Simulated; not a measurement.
Reactions of `O[SiH2]C[SiH](O)O`.

Isolated molecules relaxed with PBE0-D4/def2-TZVP; ΔE leaves out vibrations. CCSD(T)/CBS is the MP2 limit (def2-TZVPP, def2-QZVPP) plus CCSD(T) − MP2 in def2-TZVPP, frozen cores. This one scheme is used for every species. Functionals use def2-TZVPP. B3LYP here is the variant with VWN-RPA as its local correlation; programs differ in this. One conformer a species, not always the lowest.

| reaction | B3LYP-D4 (kJ/mol) | CCSD(T)/CBS(def2) (kJ/mol) |
| --- | --- | --- |
| `O[SiH2]C[SiH](O)O` + `OCO` → `OCO[SiH2]O` + `C[SiH](O)O` | -93 | -92 |
| `O[SiH2]C[SiH](O)O` + H–F → `O[SiH2]C[SiH](O)F` + H₂O | -52 | -51 |
| `O[SiH2]C[SiH](O)O` + NH₃ → `N[SiH](O)O` + `C[SiH2]O` | -46 | -46 |
| `O[SiH2]C[SiH](O)O` + `C[SiH](F)S` → `C[SiH](F)S[SiH](O)O` + `C[SiH2]O` | -59 | -58 |
| `O[SiH2]C[SiH](O)O` + HCl → `O[SiH](O)C[SiH2]Cl` + H₂O | -8 | -12 |
| `O[SiH2]C[SiH](O)O` + `C[SiH2]N` → `C[SiH](N)[SiH2]O` + `C[SiH](O)O` | 27 | 32 |
| `O[SiH2]C[SiH](O)O` + H₂ → `C[SiH](O)O` + `O[SiH3]` | 1 | 2 |
| `O[SiH2]C[SiH](O)O` + `O[SiH2]S` → `O[SiH2]S[SiH](O)O` + `C[SiH2]O` | -56 | -55 |

Largest T1 diagnostic: 0.012, for `O[SiH2]S[SiH](O)O`.

Wall times of runs on species here: PBE0-D4/def2-TZVP vibrational analysis (13 runs), 0.15 s to 2.8 min each. They ran on 2 to 4 threads of various AMD EPYC and Intel Xeon processors (where recorded). Some shared hosts; development build.
